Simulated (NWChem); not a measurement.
|  | SMILES | formula | geometry optimised at |
|---|---|---|---|
| A | CB(O)CO | C2H7BO2 | B3LYP/6-31G* (spherical d) |
| B | C=C=COC | C4H6O | B3LYP/6-31G* (spherical d) |
| C | C=CCC=O | C4H6O | B3LYP/6-31G* (spherical d) |
| D | CCB(O)O | C2H7BO2 | B3LYP/6-31G* (spherical d) |

**Question.** Rank by dipole moment, lowest first, as NWChem gives it at TPSSh/def2-SVP. Flexible species stand in one conformer each, which need not be the lowest.

**Answer.** B (1.10 D), D (1.51 D), C (2.47 D), A (3.53 D)
